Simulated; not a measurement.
Input (PBE0/def2-QZVPP):
A basis named .json is the Basis Set Exchange file of that set.

Input:
```yaml
crystal:
  periodic: [false, false, false]
  atoms:
    - {symbol: C, position_ang: [2.37670206, -0.18829342, 0.16092664]}
    - {symbol: C, position_ang: [1.05012325, -0.33861523, 0.17863957]}
    - {symbol: C, position_ang: [0.11737306, 0.67394466, -0.27970893]}
    - {symbol: C, position_ang: [-1.21880811, 0.58815622, -0.28949546]}
    - {symbol: C, position_ang: [-2.06072487, -0.56035954, 0.16512351]}
    - {symbol: H, position_ang: [3.04138884, -0.96627312, 0.51130380]}
    - {symbol: H, position_ang: [2.83644393, 0.72204222, -0.20654446]}
    - {symbol: H, position_ang: [0.63861631, -1.26826439, 0.55589908]}
    - {symbol: H, position_ang: [0.56935984, 1.58966058, -0.64971164]}
    - {symbol: H, position_ang: [-1.76985071, 1.44349385, -0.66853726]}
    - {symbol: H, position_ang: [-2.74261467, -0.24588182, 0.96087039]}
    - {symbol: H, position_ang: [-2.68713170, -0.92581334, -0.65410846]}
    - {symbol: H, position_ang: [-1.47420414, -1.39796017, 0.53791661]}
basis:
  gaussian:
    orbitals: def2-QZVPP.json
hamiltonian:
  xc: {name: PBE0}
```

Output:

```
Functional definition: PBE0
integrals: 0.65 GiB planned
1363 factors; their error is unknown
mean field: 5.59 GiB planned
mean field evaluation 1: about -5299.2346 eV, gradient 6.7e1 eV
mean field evaluation 2: about -5296.8852 eV, gradient 7.2e1 eV
mean field evaluation 4: about -5310.0468 eV, gradient 6.3e0 eV
mean field evaluation 8: about -5310.1355 eV, gradient 1.2e-1 eV
mean field evaluation 16: about -5310.1369 eV, gradient 1.3e-4 eV
mean field -5310.13687361 eV, -195.1439307650 hartree, gradient 4.9e-5 eV, S^2 0.000000; 0 other end points of the search recorded, 0 dependent functions left out
reference -5310.13691519 eV, -195.1439322932 hartree; 19, 19 occupied and 506, 506 virtual orbitals, 1363 factors
Total energy: -5310.13691519 eV, -195.1439322932 hartree
```
